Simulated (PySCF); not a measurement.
Isomers of C6H6F3N, one GFN2-xTB conformer each. Single-point energies are computed at PBE0/pcSseg-1 (PySCF, gas phase, no added dispersion term), electronic only.

```json
{"SMILES": "C#C[C@@H](/C=N/C)C(F)(F)F", "GFN2-xTB relative energy (kcal/mol)": "23.6"}
{"SMILES": "C=C(CCC#N)C(F)(F)F", "GFN2-xTB relative energy (kcal/mol)": "3.9"}
{"SMILES": "C=C(CC(F)F)[C@H](F)C#N", "GFN2-xTB relative energy (kcal/mol)": "14.6"}
{"SMILES": "C/C(=C\\C(F)(F)F)CC#N", "GFN2-xTB relative energy (kcal/mol)": "0.0"}
{"SMILES": "C#C[C@H](NC)C(F)=C(F)F", "GFN2-xTB relative energy (kcal/mol)": "43.8"}
{"SMILES": "CC/C=C(\\C#N)C(F)(F)F", "GFN2-xTB relative energy (kcal/mol)": "3.6"}
```

Conformers: `[CH:1]#[C:2][C@@H:3](/[CH:4]=[N:5]/[CH3:6])[C:7]([F:8])([F:9])[F:10]` with C2–C3–C4–N5 -120°; `[CH2:1]=[C:2]([CH2:3][CH2:4][C:5]#[N:6])[C:7]([F:8])([F:9])[F:10]` with C1–C2–C3–C4 -89°, C2–C3–C4–C5 63°; `[CH2:1]=[C:2]([CH2:3][CH:4]([F:5])[F:6])[C@H:7]([F:8])[C:9]#[N:10]` with C1–C2–C3–C4 -94°, C2–C3–C4–F5 175°, C1–C2–C7–F8 8°; `[CH3:1]/[C:2](=[CH:3]\[C:4]([F:5])([F:6])[F:7])[CH2:8][C:9]#[N:10]` with C1–C2–C8–C9 -70°; `[CH:1]#[C:2][C@H:3]([NH:4][CH3:5])[C:6]([F:7])=[C:8]([F:9])[F:10]` with C2–C3–N4–C5 69°, C2–C3–C6–F7 -117°; `[CH3:1][CH2:2]/[CH:3]=[C:4](\[C:5]#[N:6])[C:7]([F:8])([F:9])[F:10]` with C1–C2–C3–C4 -118°.

**Question.** What does PBE0/pcSseg-1 give for the same structures?

**Answer.** 
| SMILES | PBE0/pcSseg-1 E (Eh) | PBE0/pcSseg-1 (kcal/mol) | GFN2-xTB (kcal/mol) | point group |
| --- | --- | --- | --- | --- |
| C=C(CCC#N)C(F)(F)F | -585.83114 | 0.0 | 3.9 | C1 |
| CC/C=C(\C#N)C(F)(F)F | -585.83102 | 0.1 | 3.6 | C1 |
| C/C(=C\C(F)(F)F)CC#N | -585.83093 | 0.1 | 0.0 | C1 |
| C=C(CC(F)F)[C@H](F)C#N | -585.80201 | 18.3 | 14.6 | C1 |
| C#C[C@@H](/C=N/C)C(F)(F)F | -585.76745 | 40.0 | 23.6 | C1 |
| C#C[C@H](NC)C(F)=C(F)F | -585.71365 | 73.7 | 43.8 | C1 |

GFN2-xTB puts C/C(=C\C(F)(F)F)CC#N lowest instead; measured from each level's own lowest isomer, the values differ by up to 29.9 kcal/mol (C#C[C@H](NC)C(F)=C(F)F: 43.8 against 73.7). As drawn, the lowest has a C≡N group, which the highest lacks; the highest has a C≡C bond and an N–H bond, which the lowest lacks. Neighbours under 2.5 kcal/mol apart (C=C(CCC#N)C(F)(F)F and CC/C=C(\C#N)C(F)(F)F; CC/C=C(\C#N)C(F)(F)F and C/C(=C\C(F)(F)F)CC#N) can change places with a better method, another conformer or zero-point energy.

**Question.** Which frontier levels, dipoles and rotational constants go with these structures?

**Answer.** 
| SMILES | HOMO (eV, PBE0/pcSseg-1) | LUMO (eV) | dipole (D) | A, B, C (MHz) |
| --- | --- | --- | --- | --- |
| C=C(CCC#N)C(F)(F)F | -8.66 | -0.96 | 2.62 | 2447, 837.1, 773.5 |
| CC/C=C(\C#N)C(F)(F)F | -8.63 | -2.02 | 4.77 | 1878, 907.4, 713.4 |
| C/C(=C\C(F)(F)F)CC#N | -8.61 | -1.24 | 3.41 | 2794, 662.5, 642.4 |
| C=C(CC(F)F)[C@H](F)C#N | -8.52 | -0.92 | 3.69 | 1972, 789.2, 714.1 |
| C#C[C@@H](/C=N/C)C(F)(F)F | -7.66 | -0.67 | 2.41 | 1750, 988.5, 730.7 |
| C#C[C@H](NC)C(F)=C(F)F | -7.03 | 0.06 | 2.43 | 1783, 898.6, 833.5 |

**Question.** As an exercise, what shares would exp(−E/RT) give at 298.15 K from these electronic energies alone (no entropy, no degeneracies)?

**Answer.** RT = 0.592 kcal/mol: C=C(CCC#N)C(F)(F)F 37.3 %, CC/C=C(\C#N)C(F)(F)F 32.8 %, C/C(=C\C(F)(F)F)CC#N 29.9 %, C=C(CC(F)F)[C@H](F)C#N under 0.1 %, C#C[C@@H](/C=N/C)C(F)(F)F under 0.1 %, C#C[C@H](NC)C(F)=C(F)F under 0.1 %.

Time and hardware: 6 timed runs behind this (PBE0/pcSseg-1 NMR shielding; inputs of 16 atoms) took 17 to 31 s of wall time each (median 28 s), on one thread of various AMD EPYC and Arm Neoverse processors (where recorded). Some hosts were shared, so the times are rough.
